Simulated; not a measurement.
Reactions of `N[SiH2][SiH2][SeH]`.

Calculated with an electronic-structure code (gas phase, PBE0-D4/def2-TZVP geometries, no zero-point term in ΔE). CCSD(T)/CBS is the MP2 limit (def2-TZVPP, def2-QZVPP) plus CCSD(T) − MP2 in def2-TZVPP, frozen cores. This one scheme is used for every species. DFT in def2-TZVPP. For Ge, Se outer-core shells are correlated without core-valence functions, which leaves a few kJ/mol of doubt a bond. Scalar relativity is left out up to krypton. Each species was taken in one conformer, which may not be the lowest.

```json
{"reaction": "`N[SiH2][SiH2][SeH]` + `BN` → `NB[SiH2][SeH]` + `N[SiH3]`", "r2SCAN-D4 (kcal/mol)": "4.2", "B2PLYP (kcal/mol)": "3.4", "CCSD(T)/CBS(def2) (kcal/mol)": "3.9"}
{"reaction": "`N[SiH2][SiH2][SeH]` + `N[SiH2]F` → `N[SiH](F)[SeH]` + `N[SiH2][SiH3]`", "r2SCAN-D4 (kcal/mol)": "0.4", "B2PLYP (kcal/mol)": "0.9", "CCSD(T)/CBS(def2) (kcal/mol)": "1.2"}
{"reaction": "`N[SiH2][SiH2][SeH]` + `CC[SiH3]` → `CC[SiH2][SeH]` + `N[SiH2][SiH3]`", "r2SCAN-D4 (kcal/mol)": "-0.1", "B2PLYP (kcal/mol)": "-0.2", "CCSD(T)/CBS(def2) (kcal/mol)": "-0.2"}
{"reaction": "`N[SiH2][SiH2][SeH]` + `[OH][GeH3]` → `N[SiH2][O][GeH3]` + `[SiH3][SeH]`", "r2SCAN-D4 (kcal/mol)": "-27.8", "B2PLYP (kcal/mol)": "-30.6", "CCSD(T)/CBS(def2) (kcal/mol)": "-29.1"}
{"reaction": "`N[SiH2][SiH2][SeH]` + `OP[SiH3]` → `OP[SiH2][SeH]` + `N[SiH2][SiH3]`", "r2SCAN-D4 (kcal/mol)": "0.3", "B2PLYP (kcal/mol)": "0.3", "CCSD(T)/CBS(def2) (kcal/mol)": "0.6"}
{"reaction": "`N[SiH2][SiH2][SeH]` + `[NH2][GeH2][OH]` → `N[SiH2][O][GeH2][NH2]` + `[SiH3][SeH]`", "r2SCAN-D4 (kcal/mol)": "-30.4", "B2PLYP (kcal/mol)": "-32.7", "CCSD(T)/CBS(def2) (kcal/mol)": "-31.5"}
{"reaction": "`N[SiH2][SiH2][SeH]` + `BO` → `BO[SiH2]N` + `[SiH3][SeH]`", "r2SCAN-D4 (kcal/mol)": "-23.2", "B2PLYP (kcal/mol)": "-26.3", "CCSD(T)/CBS(def2) (kcal/mol)": "-24.6"}
{"reaction": "`N[SiH2][SiH2][SeH]` + `C#C` → `C#C[SeH]` + `N[SiH2][SiH3]`", "r2SCAN-D4 (kcal/mol)": "25.2", "B2PLYP (kcal/mol)": "24.0", "CCSD(T)/CBS(def2) (kcal/mol)": "26.7"}
{"reaction": "`N[SiH2][SiH2][SeH]` + `O[SiH3]` → `N[SiH2]O[SiH3]` + `[SiH3][SeH]`", "r2SCAN-D4 (kcal/mol)": "-28.7", "B2PLYP (kcal/mol)": "-31.7", "CCSD(T)/CBS(def2) (kcal/mol)": "-29.9"}
```

Largest T1 diagnostic: 0.014, for `BO`.

Wall times of runs on species here (4 to 13 atoms): PBE0-D4/def2-TZVPP single point (22 runs), 0.4 to 7.5 s each on 2 to 4 threads, plus one NVIDIA H100 GPU for one of the runs; PBE0-D4/def2-TZVP relaxation (22 runs), 2.2 s to 1.7 min each on 2 to 4 threads, plus one NVIDIA H100 GPU for one of the runs; CCSD(T)/def2-TZVPP single point (22 runs), 1.1 s to 3.9 min each on 2 to 4 threads, plus one NVIDIA H100 GPU for 2 of the runs; PBE0-D4/def2-TZVP vibrational analysis (16 runs), 6 s to 2.2 min each on 2 to 4 threads. They ran on various AMD EPYC, Arm Neoverse and Intel Xeon processors (where recorded). Some hosts and some GPUs were shared with other jobs. The program was a development build.
